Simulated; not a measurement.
Reactions of H₈N₂O₃Si₂ (`N[SiH2]O[Si](N)(O)O`).

Isolated molecules relaxed with PBE0-D4/def2-TZVP; ΔE leaves out vibrations. CCSD(T)/CBS is the MP2 limit (def2-TZVPP, def2-QZVPP) plus CCSD(T) − MP2 in def2-TZVPP, frozen cores. This one scheme is used for every species. Elements past krypton have def2 core potentials. For Ga, Ge, Sb outer-core shells are correlated without core-valence functions, which leaves a few kJ/mol of doubt a bond. Scalar relativity is left out up to krypton. Each species was taken in one conformer, which may not be the lowest.

```tsv
reaction	MP2/CBS(def2) (kcal/mol)	CCSD(T)/CBS(def2) (kcal/mol)
`N[SiH2]O[Si](N)(O)O` + `BOC` → `CO[Si](N)(O)O` + `BO[SiH2]N`	7.5	7.8
`N[SiH2]O[Si](N)(O)O` + `[CH3][Ga]([F])[SiH3]` → `N[SiH2][Ga]([F])[SiH3]` + `CO[Si](N)(O)O`	56.5	53.2
`N[SiH2]O[Si](N)(O)O` + `FC1(F)C[SiH2]1` → `N[SiH2]O[SiH](N)O` + `OC1[SiH2]C1(F)F`	57.8	55.9
`N[SiH2]O[Si](N)(O)O` + `CC(C)F` → `CC(F)[SiH2]N` + `CO[Si](N)(O)O`	56.0	54.3
`N[SiH2]O[Si](N)(O)O` + `SS` → `N[SiH2]SS` + `N[Si](O)(O)O`	12.3	13.5
`N[SiH2]O[Si](N)(O)O` + `N[SiH](F)[SiH2][SiH3]` → `N[SiH](F)[Si](N)(O)O` + `N[SiH2]O[SiH2][SiH3]`	12.9	13.4
`N[SiH2]O[Si](N)(O)O` + `[SbH3]` → `N[SiH2][SbH2]` + `N[Si](O)(O)O`	22.4	23.4
`N[SiH2]O[Si](N)(O)O` + `N[SiH](N)Cl` → `N[SiH2]N[SiH](N)Cl` + `N[Si](O)(O)O`	12.5	12.8
`N[SiH2]O[Si](N)(O)O` + `OBF` → `N[SiH2]OBF` + `N[Si](O)(O)O`	5.1	5.2
`N[SiH2]O[Si](N)(O)O` + `[NH2][GeH2][CH2]O` → `[NH2][GeH2][Si](N)(O)O` + `N[SiH2]OCO`	43.8	42.1
```

Largest T1 diagnostic: 0.014, for `[SbH3]`.

Wall-clock times of runs on species here (4 to 15 atoms): PBE0-D4/def2-TZVPP single point (26 runs), 0.35 to 9 s each on 2 to 4 threads, plus one NVIDIA H100 GPU for 8 of the runs; PBE0-D4/def2-TZVP vibrational analysis (12 runs), 3.5 s to 3.2 min each on 2 to 4 threads. They ran on various AMD EPYC, Arm Neoverse and Intel Xeon processors (where recorded). Some hosts and some GPUs were shared with other jobs. The program was a development build.
